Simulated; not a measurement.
Cm III, 94 electrons, occupied as [Rn] 5f8 (the NIST ground configuration).

Calculated with a radial shooting solver on a logarithmic mesh with Libxc functionals: scalar-relativistic Kohn-Sham, SCAN, spin-polarised, spherical densities, finite nucleus; open shells are filled with parallel spins first (spin-orbit coupling, left out, can overturn this in heavy ions); meta-GGA in the generalised Kohn-Sham scheme; Fermi nuclear charge, rms radius 5.8153 fm.

Energy parts (eV):
part                       energy
total                  -849091.04
kinetic                1016106.99
electron-nucleus      -2164239.76
Hartree                 312957.65
exchange-correlation    -13915.93

Orbitals (lengths in bohr, moments of r in powers of bohr):
orbital,occ.,eigenvalue (eV),<r>,<r^2>,<1/r>
1s down,1,-128846.7,0.01280,0.0002317,132.6
1s up,1,-128846.6,0.01280,0.0002317,132.6
2s up,1,-24540.93,0.05369,0.003438,31.32
2s down,1,-24540.88,0.05369,0.003438,31.32
2p up,3,-20078.91,0.05064,0.003148,25.52
2p down,3,-20078.87,0.05064,0.003148,25.52
3s up,1,-6307.225,0.1386,0.02202,11.50
3s down,1,-6306.623,0.1386,0.02201,11.50
3p up,3,-5076.556,0.1438,0.02403,9.885
3p down,3,-5075.865,0.1438,0.02403,9.886
3d up,5,-4072.871,0.1312,0.02012,9.114
3d down,5,-4072.251,0.1312,0.02012,9.114
4s up,1,-1664.809,0.2987,0.1006,5.028
4s down,1,-1664.306,0.2988,0.1007,5.027
4p up,3,-1262.125,0.3234,0.1187,4.381
4p down,3,-1261.676,0.3234,0.1187,4.381
4d up,5,-878.5519,0.3350,0.1290,3.954
4d down,5,-878.0025,0.3349,0.1290,3.954
4f up,7,-482.3873,0.3277,0.1251,3.611
4f down,7,-481.5124,0.3275,0.1250,3.612
5s up,1,-387.3513,0.6150,0.4223,2.289
5s down,1,-385.1215,0.6140,0.4211,2.295
5p up,3,-260.9867,0.6929,0.5382,1.968
5p down,3,-258.1244,0.6921,0.5375,1.973
5d up,5,-132.8899,0.8053,0.7360,1.648
5d down,5,-129.4303,0.8059,0.7385,1.650
6s up,1,-67.1255,1.363,2.077,0.9676
6s down,1,-65.6431,1.375,2.117,0.9586
6p up,3,-38.1759,1.701,3.250,0.7539
6p down,3,-36.6082,1.713,3.301,0.7502
5f up,7,-18.0359,1.252,1.933,1.071
5f down,1,-14.2470,1.299,2.128,1.049

The highest occupied level is 5f down at -14.247 eV. The electron density at the nucleus is 9.646e+06 e/bohr^3 (large components only). The spin density at the nucleus is -25.03 e/bohr^3 (1s 0.14, 2s -4.39, 3s -21.87, 4s 20.29, 5s -62.24, 6s 43.05). The density falls to 0.001 e/bohr^3 at r = 3.63 bohr.

The run behind this took 0.32 s on one thread (processor not recorded).
